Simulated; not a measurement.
Reactions of `OC(Cl)Br`.

Computed with an electronic-structure code on PBE0-D4/def2-TZVP structures; ΔE is electronic, products minus reactants. CCSD(T)/CBS adds triple-zeta CCSD(T) − MP2 to the extrapolated MP2 energy (def2 sets, frozen cores). This one scheme is used for every species, atoms too. Functionals use def2-TZVPP. Open shells (•) are unrestricted, without spin–orbit coupling. Spin–orbit coupling would lower the free atoms: a little for C, Cl, O; clearly for Br. def2 core potentials past Kr. Bonds to Br, I are less sure, by a few kJ/mol each and by 10 to 20 or more in all where they break to atoms, as the def2 sets lack core-valence functions. Scalar relativity is left out up to krypton. One conformer a species, not always the lowest.

| reaction | PBE-D4 (kJ/mol) | MP2/CBS(def2) (kJ/mol) | CCSD/CBS(def2) (kJ/mol) | CCSD(T)/CBS(def2) (kJ/mol) |
| --- | --- | --- | --- | --- |
| `OC(Cl)Br` + HI → `OC(Cl)I` + HBr | -4 | -11 | -5 | -7 |
| `OC(Cl)Br` + SiH₄ → `OC([SiH3])Br` + HCl | -36 | -45 | -48 | -46 |
| `OC(Cl)Br` → `Cl[CH]Br`• + `[OH]`• | 424 | 458 | 406 | 421 |
| `OC(Cl)Br` + H–F → `OC(F)Cl` + HBr | -10 | 7 | -10 | -5 |
| `OC(Cl)Br` + SiH₄ → `[SiH3]C(Cl)Br` + H₂O | -40 | -68 | -61 | -60 |
| `OC(Cl)Br` → Br• + C• + Cl• + 2 H• + O• | 2023 | 2018 | 1892 | 1943 |
| `OC(Cl)Br` + H₂O → `OC(O)Br` + HCl | -6 | 1 | -9 | -6 |
| `OC(Cl)Br` + H–F → `FC(Cl)Br` + H₂O | 21 | 27 | 21 | 22 |

Largest T1 diagnostic: 0.014, for `Cl[CH]Br`•.

Wall times of runs on species here (2 to 9 atoms): PBE-D4/def2-TZVPP single point (15 runs), 0.2 to 3 s each; CCSD(T)/def2-TZVPP single point (15 runs), 0.25 s to 2.1 min each. They ran on 2 to 4 threads of various AMD EPYC and Arm Neoverse processors (where recorded). Some hosts were shared, so the times are rough. The program was a development build.
